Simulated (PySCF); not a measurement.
# Predicted spectroscopic data

Method: structure optimised with GFN2-xTB, shieldings: GIAO PBE0/pcSseg-1, in PySCF 2.14.0 with density-fitted response routines (isolated molecule, one averaged value for each set of equivalent atoms, non-relativistic, one computed conformer).

References, each an isolated molecule treated in the same way: TMS for ¹H (σ = 31.72 ppm), ¹³C (σ = 186.93 ppm). Splittings of carbon signals by F and P are missing where no couplings were computed. Where no couplings were computed, multiplicities follow the n + 1 count of equivalent neighbours, and m marks all less simple cases (inequivalent or close neighbours, rings, F or P nearby). Shifts are as computed. Against solution values, carbons near 30 ppm lie about +3 ppm off and those near 130 ppm about +5 ppm. Of 1309 compounds with measured shifts, 239 miss one by over three times the rms of a fit or turn the order of signals round; such compounds aren't used in these exercises.

Compound 1 (C5H13FSi3). ¹H NMR (500 MHz, computed): δ 5.98 (m, 1H), 5.57 (m, 1H), 4.64 (m, 1H), 4.59 (m, 1H), 4.06 (m, 1H), 3.91 (m, 1H), 3.74 (m, 1H), 3.59 (m, 1H), 2.29 (m, 1H), 1.08 (m, 1H), 0.12 (m, 3H). ¹³C{¹H} NMR (computed): δ 149.4 (C), 138.5 (CH), 95.0 (CH), 13.9 (CH2), -9.4 (CH3). Structure: SMILES C1C=C([SiH2]C)[C@@H](F)[SiH2][SiH2]1.

Compound 2 (C4H11NO2Si2). ¹H NMR (500 MHz, computed): δ 9.20 (s, 1H), 5.59 (s, 2H), 5.29 (q, 2H), 2.23 (s, 3H), 0.38 (t, 3H). ¹³C{¹H} NMR (computed): δ 199.6 (CH), 179.4 (C), 25.0 (CH3), 0.1 (CH3). Structure: `O=C/C(=N/[SiH2]O[SiH2]C)C`.

Of two timed runs behind this (PBE0/pcSseg-1 NMR shielding; inputs of 20 to 22 atoms), the shorter needed 93 s of wall time and the longer 1.7 min, on one thread of Arm Neoverse N1 or Intel Xeon at 2.7 GHz. The hosts were shared with other jobs.
